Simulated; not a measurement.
The numbers below are computed, except where a source is named.
Neutral copernicium, configuration [Rn] 5f14 6d9 7s2 7p1 (a chosen configuration; the ground configuration is not known). Level of theory: scalar-relativistic Kohn-Sham, exchange-only B88, spin-polarised, spherical densities, finite nucleus; open shells are filled with parallel spins first (spin-orbit coupling, left out, can overturn this in heavy ions); Fermi nuclear charge, rms radius 6.07 fm (estimated from 0.836 A^(1/3) + 0.57 fm) (a radial shooting solver on a logarithmic mesh with Libxc functionals).

X-ray form factor f0, the Fourier transform of the density (f0(0) = 112):

sin(theta)/lambda (1/angstrom),f0 (electrons)
0.05,110.398
0.1,106.463
0.15,101.422
0.2,96.017
0.25,90.679
0.3,85.626
0.4,76.616
0.5,68.978
0.6,62.486
0.8,52.186
1,44.581
1.25,37.697
1.5,32.608
2,24.834

The calculation behind this took 0.38 s on one thread of Arm Neoverse V2. The host was shared with other jobs, which can slow a run.
